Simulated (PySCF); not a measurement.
PBE0-D3(BJ)/def2-SVP geometry optimisation, gas phase with PySCF 2.14 and geomeTRIC: [V(NCSe)4]-, charge -1, multiplicity 3. Start (model start, shaken):

```
13

V     0.0000    0.0045   -0.0041
N     1.0836    1.0901    1.0821
C     1.7734    1.7926    1.7651
Se    2.7908    2.8075    2.8055
N    -1.0954   -1.1109    1.0965
C    -1.7620   -1.7926    1.7656
Se   -2.8287   -2.8195    2.7725
N    -1.1005    1.0779   -1.0929
C    -1.7701    1.7697   -1.8102
Se   -2.8082    2.7994   -2.7984
N     1.0740   -1.1041   -1.1116
C     1.7603   -1.7566   -1.7846
Se    2.7997   -2.7869   -2.8089
```

```json
{"step": "0", "E − E(start) / kcal mol⁻¹": "0.00", "largest force / Eh bohr⁻¹": "0.04759"}
{"step": "1", "E − E(start) / kcal mol⁻¹": "-4.65", "largest force / Eh bohr⁻¹": "0.00596"}
{"step": "2", "E − E(start) / kcal mol⁻¹": "-4.78", "largest force / Eh bohr⁻¹": "0.00224"}
{"step": "3", "E − E(start) / kcal mol⁻¹": "-4.80", "largest force / Eh bohr⁻¹": "0.00082"}
{"step": "4", "E − E(start) / kcal mol⁻¹": "-4.81", "largest force / Eh bohr⁻¹": "0.00057"}
{"step": "5", "E − E(start) / kcal mol⁻¹": "-4.81", "largest force / Eh bohr⁻¹": "0.00023"}
```

The optimisation met its thresholds. End point:

```
13

V    -0.0176   -0.0106   -0.0023
N     1.0882    1.0926    1.1047
C     1.7750    1.7846    1.7849
Se    2.7798    2.7965    2.7795
N    -1.1208   -1.1213    1.0995
C    -1.8053   -1.8118    1.7836
Se   -2.8040   -2.8227    2.7856
N    -1.1215    1.0995   -1.1045
C    -1.7891    1.7923   -1.8028
Se   -2.7659    2.8038   -2.8254
N     1.0889   -1.1073   -1.1132
C     1.7920   -1.7739   -1.8023
Se    2.8174   -2.7506   -2.8109
```

Metal–donor distances, start → end: N2 1.880 → 1.914 Å, N5 1.912 → 1.914 Å, N8 1.884 → 1.915 Å, N11 1.900 → 1.913 Å.

No frequencies were computed, so the end point may be a saddle point.

The job took 15 min on one thread of Intel Xeon Platinum 8488C (shared host), with 271 basis functions and a peak of 2 GiB, launched as `OMP_NUM_THREADS=1 python lf_run.py task.json out`.
